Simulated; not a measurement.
One change: `[NH2][Sc]([Cl])[Cl]` becomes `[CH3][Sc]([Cl])[Cl]`.

PBE0-D4/def2-TZVP geometries, multiplicity 1. Each molecule was computed in one conformer, which needn't be the lowest.

Scalar relativity is left out up to krypton.

```tsv
property	`[NH2][Sc]([Cl])[Cl]`
HOMO–LUMO gap (ωB97M-V/def2-TZVPP) / eV	9.75
LUMO energy (B3LYP/def2-TZVPP) / eV	-2.78
HOMO energy (B3LYP/def2-TZVPP) / eV	-7.85
HOMO energy (PBE/def2-TZVPP) / eV	-6.73
HOMO–LUMO gap (PBE0/def2-TZVPP) / eV	5.67
HOMO–LUMO gap (PBE/def2-TZVPP) / eV	3.39
```

Question: What does the change do to each property? (Estimate.)

Answer: The calculation gave: 
```csv
property,`[CH3][Sc]([Cl])[Cl]`,shift
HOMO–LUMO gap (ωB97M-V/def2-TZVPP) / eV,9.13,-0.62
LUMO energy (B3LYP/def2-TZVPP) / eV,-3.12,-0.34
HOMO energy (B3LYP/def2-TZVPP) / eV,-7.56,0.29
HOMO energy (PBE/def2-TZVPP) / eV,-6.45,0.28
HOMO–LUMO gap (PBE0/def2-TZVPP) / eV,5.09,-0.58
HOMO–LUMO gap (PBE/def2-TZVPP) / eV,2.76,-0.63
```

With PBE0 the HOMO rises by 0.26 eV and the LUMO falls by 0.31 eV, so the gap narrows by about 0.57 eV. PBE moves the HOMO by 0.28 eV and ωB97M-V by 0.34 eV.

B3LYP here is the variant with VWN-RPA as its local correlation; programs differ in this.

Wall-clock times of runs on species here (6 to 7 atoms): PBE0-D4/def2-TZVPP single point (2 runs), 2.8 to 4.4 s each; PBE0-D4/def2-TZVP vibrational analysis (2 runs), 83 s to 1.9 min each. They ran on 2 to 4 threads of Arm Neoverse V2 (where recorded). Some hosts were shared, and the program was a development build.
